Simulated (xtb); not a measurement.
Level of theory: GFN2-xTB (xtb 6.7.1).

```
xtb start.xyz --ohess tight --gfn 2 --chrg 0 --uhf 0 --iterations 400

# start.xyz
7

Al     1.383687     0.004294     0.057897
Si    -1.035838    -0.008314    -0.029260
H      2.293232     1.290060     0.060396
H      2.316221    -1.260191     0.106306
H     -1.617041    -1.109699    -0.832718
H     -1.733238    -0.110035     1.276106
H     -1.607126     1.224349    -0.639366
```

Output:

```
[...]
          ...................................................

 iter      E             dE          RMSdq      gap      omega  full diag
   1     -5.3625152 -0.536252E+01  0.494E-05    3.54       0.0  T
   2     -5.3625152 -0.134115E-12  0.241E-05    3.54    1570.5  T
   3     -5.3625152  0.719425E-13  0.241E-05    3.54    1567.3  T

   *** convergence criteria satisfied after 3 iterations ***

         #    Occupation            Energy/Eh            Energy/eV
      -------------------------------------------------------------
         1        2.0000           -0.7076198             -19.2553
         2        2.0000           -0.4949603             -13.4686
         3        2.0000           -0.4292602             -11.6808
         4        2.0000           -0.4284756             -11.6594
         5        2.0000           -0.4101367             -11.1604
         6        2.0000           -0.3652534              -9.9391 (HOMO)
         7                         -0.2352714              -6.4021 (LUMO)
         8                         -0.2301322              -6.2622
         9                         -0.2199904              -5.9862
        10                         -0.1902364              -5.1766
        11                         -0.1760189              -4.7897
       ...                                ...                  ...
        23                          1.2671424              34.4807
      -------------------------------------------------------------
                  HL-Gap            0.1299820 Eh            3.5370 eV
             Fermi-level           -0.3002624 Eh           -8.1706 eV


         :::::::::::::::::::::::::::::::::::::::::::::::::::::
         ::                     SUMMARY                     ::
         :::::::::::::::::::::::::::::::::::::::::::::::::::::
         :: total energy              -5.320522759954 Eh    ::
         :: gradient norm              0.000530151348 Eh/a0 ::
         :: HOMO-LUMO gap              3.536990643490 eV    ::
         ::.................................................::
         :: SCC energy                -5.362513823370 Eh    ::
         :: -> isotropic ES            0.030430316039 Eh    ::
         :: -> anisotropic ES          0.005158418890 Eh    ::
         :: -> anisotropic XC         -0.006275693931 Eh    ::
         :: -> dispersion             -0.003152662499 Eh    ::
         :: repulsion energy           0.041991063416 Eh    ::
         :: add. restraining           0.000000000000 Eh    ::
         :: total charge              -0.000000000000 e     ::
         :::::::::::::::::::::::::::::::::::::::::::::::::::::

           -------------------------------------------------
          |                Numerical Hessian                |
           -------------------------------------------------
step length          :   0.00500
SCC accuracy         :   0.30000
Hessian scale factor :   1.00000
frozen atoms in %    :   0.00000    0
RMS gradient         :   0.00053
estimated CPU  time      0.00 min
estimated wall time      0.00 min

writing file <hessian>.

 projected vibrational frequencies (cm⁻¹)
eigval :       -0.00     0.00     0.00     0.00     0.00     0.00
eigval :       17.68   225.97   293.38   423.48   426.65   567.31
eigval :      756.99   788.78   819.92   826.26  1684.56  1693.21
eigval :     2088.36  2095.31  2100.01
           -------------------------------------------------
          |                Property Printout                |
           -------------------------------------------------

    * Orbital Energies and Occupations

         #    Occupation            Energy/Eh            Energy/eV
      -------------------------------------------------------------
         1        2.0000           -0.7076199             -19.2553
         2        2.0000           -0.4949602             -13.4686
         3        2.0000           -0.4292602             -11.6808
         4        2.0000           -0.4284756             -11.6594
         5        2.0000           -0.4101367             -11.1604
         6        2.0000           -0.3652534              -9.9391 (HOMO)
         7                         -0.2352714              -6.4021 (LUMO)
         8                         -0.2301322              -6.2622
         9                         -0.2199904              -5.9862
        10                         -0.1902364              -5.1766
        11                         -0.1760189              -4.7897
        12                         -0.1577282              -4.2920
        13                         -0.1193469              -3.2476
        14                         -0.1154961              -3.1428
        15                         -0.1082403              -2.9454
        16                         -0.0170245              -0.4633
        17                          0.0229941               0.6257
       ...                                ...                  ...
        23                          1.2671424              34.4807
      -------------------------------------------------------------
                  HL-Gap            0.1299820 Eh            3.5370 eV
             Fermi-level           -0.3002624 Eh           -8.1706 eV

     #   Z          covCN         q      C6AA      α(0)
     1  13 Al       2.653     0.305    95.256    19.925
     2  14 Si       3.638     0.356   101.268    19.301
     3   1 H        0.877    -0.181     9.496     4.825
     4   1 H        0.877    -0.180     9.464     4.816
     5   1 H        0.913    -0.100     5.563     3.689
     6   1 H        0.913    -0.101     5.606     3.703
     7   1 H        0.912    -0.099     5.547     3.684

 Mol. C6AA /au·bohr⁶  :       1076.747671
 Mol. C8AA /au·bohr⁸  :      50823.401290
 Mol. α(0) /au        :         59.942824

Wiberg/Mayer (AO) data.
largest (>0.10) Wiberg bond orders for each atom

 ---------------------------------------------------------------------------
     #   Z sym  total        # sym  WBO       # sym  WBO       # sym  WBO
 ---------------------------------------------------------------------------
     1  13 Al   3.034 --     2 Si   0.966     4 H    0.896     3 H    0.896
     2  14 Si   3.603 --     1 Al   0.966     6 H    0.853     5 H    0.848
                             7 H    0.845
     3   1 H    0.967 --     1 Al   0.896
     4   1 H    0.968 --     1 Al   0.896
     5   1 H    0.990 --     2 Si   0.848
     6   1 H    0.990 --     2 Si   0.853
     7   1 H    0.990 --     2 Si   0.845
 ---------------------------------------------------------------------------

Topologies differ in total number of bonds
Writing topology from bond orders to xtbtopo.mol

molecular dipole:
                 x           y           z       tot (Debye)
 q only:       -0.532      -0.009      -0.011
   full:       -0.358      -0.009      -0.003       0.911
molecular quadrupole (traceless):
                xx          xy          yy          xz          yz          zz
 q only:       -4.322      -0.039       0.618      -0.257       0.053       3.704
  q+dip:       -4.430      -0.035       1.203      -0.277       0.033       3.227
   full:       -8.570      -0.053      -0.064      -0.539       0.153       8.634

           -------------------------------------------------
          |                Geometry Summary                 |
           -------------------------------------------------

      molecular mass/u    :       60.1067410
   center of mass at/Å    :        0.1311645       0.0011711       0.0109638
  moments of inertia/u·Å² :        0.8723176E+01   0.1025866E+03   0.1058378E+03
rotational constants/cm⁻¹ :        0.1932511E+01   0.1643259E+00   0.1592781E+00

 * 5 selected distances

     #   Z          #   Z                                           value/Å
     1  13 Al       3   1 H                                       1.5673324 (max)
     1  13 Al       4   1 H                                       1.5667828
     2  14 Si       5   1 H                                       1.4819542
     2  14 Si       6   1 H                                       1.4818230 (min)
     2  14 Si       7   1 H                                       1.4828435

 * 2 distinct bonds (by element types)

   Z      Z             #   av. dist./Å        max./Å        min./Å
   1 H   13 Al          2     1.5670576     1.5673324     1.5667828
   1 H   14 Si          3     1.4822069     1.4828435     1.4818230

           -------------------------------------------------
          |               Frequency Printout                |
           -------------------------------------------------
 projected vibrational frequencies (cm⁻¹)
eigval :       -0.00     0.00     0.00     0.00     0.00     0.00
eigval :       17.68   225.97   293.38   423.48   426.65   567.31
eigval :      756.99   788.78   819.92   826.26  1684.56  1693.21
eigval :     2088.36  2095.31  2100.01
 reduced masses (amu)
   1:  6.47   2: 24.25   3: 17.98   4: 23.95   5: 25.16   6: 22.21   7:  1.02   8:  1.76
   9:  2.79  10: 24.14  11:  6.49  12:  5.44  13:  2.53  14:  3.17  15:  1.78  16:  1.71
  17:  2.20  18:  1.77  19:  1.92  20:  1.99  21:  1.59
 IR intensities (km·mol⁻¹)
   1:  0.04   2:  0.08   3:  0.23   4:  0.11   5:  0.01   6:  0.21   7:  0.38   8: 44.31
Molecule has no symmetry elements
It seems to be the C1 point group
   9: 57.42  10:  0.84  11: 13.45  12: 46.54  13:******  14: 58.33  15:114.90  16:131.45
  17:363.94  18:326.18  19:356.06  20:360.17  21:156.22
 Raman intensities (Ä⁴*amu⁻¹)
   1:  0.00   2:  0.00   3:  0.00   4:  0.00   5:  0.00   6:  0.00   7:  0.00   8:  0.00
   9:  0.00  10:  0.00  11:  0.00  12:  0.00  13:  0.00  14:  0.00  15:  0.00  16:  0.00
  17:  0.00  18:  0.00  19:  0.00  20:  0.00  21:  0.00
 output can be read by thermo (or use thermo option).
 writing <g98.out> molden fake output.
 recommended (thermochemical) frequency scaling factor: 1.0
           -------------------------------------------------
          |             Thermodynamic Functions             |
           -------------------------------------------------

c1  symmetry found (for desy threshold:  0.10E+00) used in thermo

          ...................................................
          :                      SETUP                      :
          :.................................................:
          :  # frequencies                          15      :
          :  # imaginary freq.                       0      :
          :  linear?                             false      :
          :  only rotor calc.                    false      :
          :  symmetry                               c1      :
          :  rotational number                       1      :
          :  scaling factor                  1.0000000      :
          :  rotor cutoff                   50.0000000 cm⁻¹ :
          :  imag. cutoff                  -20.0000000 cm⁻¹ :
          :.................................................:

    mode    ω/cm⁻¹     T·S(HO)/kcal·mol⁻¹    T·S(FR)/kcal·mol⁻¹   T·S(vib)
   ------------------------------------------------------------------------
       1     17.68    -2.05106 (  1.54%)    -1.36068 ( 98.46%)    -1.37130
       2    225.97    -0.56967 ( 99.76%)    -0.60939 (  0.24%)    -0.56977
       3    293.38    -0.43363 ( 99.92%)    -0.53214 (  0.08%)    -0.43372
   ------------------------------------------------------------------------

   temp. (K)  partition function   enthalpy   heat capacity  entropy
                                   cal/mol     cal/K/mol   cal/K/mol   J/K/mol
 298.15  VIB   37.4                 1837.154     11.149     11.079
         ROT  0.235E+05              888.752      2.981     22.983
         INT  0.879E+06             2725.906     14.130     34.062
         TR   0.451E+27             1481.254      4.968     38.183
         TOT                        4207.1600    19.0981    72.2451   302.2736

       T/K    H(0)-H(T)+PV         H(T)/Eh          T*S/Eh         G(T)/Eh
   ------------------------------------------------------------------------
    298.15    0.670454E-02    0.404393E-01    0.343260E-01    0.611334E-02
   ------------------------------------------------------------------------

         :::::::::::::::::::::::::::::::::::::::::::::::::::::
         ::                  THERMODYNAMIC                  ::
         :::::::::::::::::::::::::::::::::::::::::::::::::::::
         :: total free energy          -5.314409420572 Eh   ::
         ::.................................................::
         :: total energy               -5.320522759954 Eh   ::
         :: zero point energy           0.033734787774 Eh   ::
         :: G(RRHO) w/o ZPVE           -0.027621448392 Eh   ::
         :: G(RRHO) contrib.            0.006113339382 Eh   ::
         :::::::::::::::::::::::::::::::::::::::::::::::::::::

optimized geometry written to: xtbopt.xyz

           -------------------------------------------------
          | TOTAL ENERGY               -5.320522759954 Eh   |
          | TOTAL ENTHALPY             -5.280083435957 Eh   |
          | TOTAL FREE ENERGY          -5.314409420572 Eh   |
          | GRADIENT NORM               0.000530151892 Eh/α |
          | HOMO-LUMO GAP               3.536990932182 eV   |
           -------------------------------------------------

------------------------------------------------------------------------
```

Cost: roughly 0.13 core-seconds.
